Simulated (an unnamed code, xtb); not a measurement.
# Isomers of C2H10N2Si2 in order of energy

3 gas-phase structures of C2H10N2Si2, from a drawn sample of its isomers (lower ones may exist). Each was relaxed with GFN2-xTB; where two conformers were screened, the lower at r2SCAN-D4/def2-SVP//GFN2-xTB is listed:

A. `N[Si@@H]1CC[SiH2]N1`, a singlet
B. `C[Si]1(C)N[SiH2]N1`, a singlet
C. `C1NC[SiH2]N[SiH2]1`, a singlet

Task: Estimate their order in r2SCAN-D4/def2-SVP//GFN2-xTB energy at these geometries, lowest first.

Result: Calculated order at r2SCAN-D4/def2-SVP//GFN2-xTB: B (0.0), A (9.7), C (47.8) kcal/mol.

Energies above the lowest of each column, in kcal/mol; the last columns are at r2SCAN-D4/def2-SVP geometries and were run for some of them only (a dash: not run or not comparable):

```
structure  GFN2-xTB  HF/STO-3G  r2SCAN-D4/def2-SVP//GFN2-xTB  r2SCAN-D4/def2-SVP  CCSD(T)/def2-SVP + ΔMP2/def2-TZVPP
        B       0.7        0.0                           0.0                 0.0                                 0.0
        A       0.0        0.8                           9.7                11.3                                13.8
        C      14.3       26.5                          47.8                   –                                   –
```

CCSD(T)/def2-SVP + ΔMP2/def2-TZVPP puts B lowest of those it was run on; GFN2-xTB picks A. Some further structures that were screened fall inside this span and aren't listed. Flexible structures stand in one conformer each, not always the lowest. Frequencies (GFN2-xTB) were run for A, B alone. The ΔMP2 step shifts differences by up to 3.8 kcal/mol, which makes them less sure. ΔMP2 is the change of the MP2 energy from the smaller to the larger basis.

Programs: unnamed code, xtb 6.7.1.

Wall-clock times with 16 atoms in the input: unnamed code (12 runs), 0.14 to 25 s each. They ran on 4 threads of Arm Neoverse V2. The hosts were shared, and the unnamed code was a development build.
